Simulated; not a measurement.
Z-matrix (Å, degrees):
```
C
O 1 1.418
Si 1 1.819 2 61.0
F 1 1.360 2 112.6 3 113.9
H 1 1.089 2 113.7 3 -121.2
H 3 1.476 1 120.6 2 99.0
H 3 1.478 1 123.6 2 -96.1
```

The species carries charge 0 and has multiplicity 1.

(1) List the B3LYP/def2-TZVPP orbital energies in eV. (Estimate.)

Results:

(1) The program gave: Occupied: -1800.01, -671.65, -521.07, -280.19, -144.52, -99.89, -99.83, -99.80, -33.22, -28.50, -17.86, -15.38, -14.48, -13.65, -12.59, -11.13, -10.77, -10.31, -8.91, -7.45. Lowest empty: -1.15, 0.56, 0.69, 1.44, 2.19, 3.16, 3.65, 4.08.

B3LYP here is the variant with VWN-RPA as its local correlation; programs differ in this.
